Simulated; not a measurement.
Reaction (redistribution): `F[Si@@H](Cl)[Si@@H](F)Cl` + `FC#[C][GeH3]` → `F[SiH](Cl)C#[C][GeH3]` + `F[SiH](F)Cl`

Program: an electronic-structure code. Geometries: PBE0-D4/def2-TZVP. ΔE: electronic, gas phase. CCSD(T)/CBS is the MP2 limit (def2-TZVPP, def2-QZVPP) plus CCSD(T) − MP2 in def2-TZVPP, frozen cores. Functionals use def2-TZVPP. For Ge outer-core shells are correlated without core-valence functions, which leaves a few kJ/mol of doubt a bond. Scalar relativity is left out up to krypton. Each species was taken in one conformer, which may not be the lowest.

```tsv
level	ΔE (eV)	difference from CCSD(T)/CBS
LDA (SPW92)	-3.12	0.56
revPBE-D4	-3.16	0.52
r2SCAN-D4	-3.49	0.19
PBE0-D4	-3.28	0.40
ωB97M-V	-3.54	0.14
PBE	-3.15	0.53
r2SCAN	-3.49	0.19
CAM-B3LYP	-3.52	0.16
CCSD/def2-SVP	-3.34	0.34
SCS-MP2/def2-TZVPP	-3.78	-0.10
CCSD/def2-TZVPP	-3.67	0.01
MP2/def2-QZVPP	-3.85	-0.17
SCS-MP2/def2-QZVPP	-3.81	-0.13
HF/CBS(def2)	-3.79	-0.11
MP2/CBS(def2)	-3.85	-0.17
CCSD/CBS(def2)	-3.70	-0.02
CCSD(T)/CBS	-3.68	0
```

Largest T1 diagnostic among the species: 0.013.

Leaving LDA and LC-ωPBE aside and taking each functional with its dispersion term where it has one, the values, not all of them listed here, spread over 0.48 eV, from B2PLYP to PBE-D4. At CCSD(T), def2-SVP lies +0.36 eV from the extrapolated value and def2-TZVPP +0.03 eV. From PBE to PBE0 (25 % exact exchange), in def2-TZVPP and without D4, ΔE moves by −0.14 eV.

CCSD(T)/CBS has its own doubt, a few kJ/mol and more with outer-core shells, so smaller differences from it don't rank the levels.

Wall times of runs on species here (5 to 10 atoms): revPBE-D4/def2-TZVPP single point (4 runs), 1.2 to 5 s each on 2 to 4 threads; PBE0-D4/def2-TZVP vibrational analysis (4 runs), 52 s to 2.7 min each on 2 to 4 threads, plus one NVIDIA H100 GPU for one of the runs. They ran on Arm Neoverse V1 or Intel Xeon 6975P-C (where recorded). Some hosts and some GPUs were shared, so the times are rough. The program was a development build.
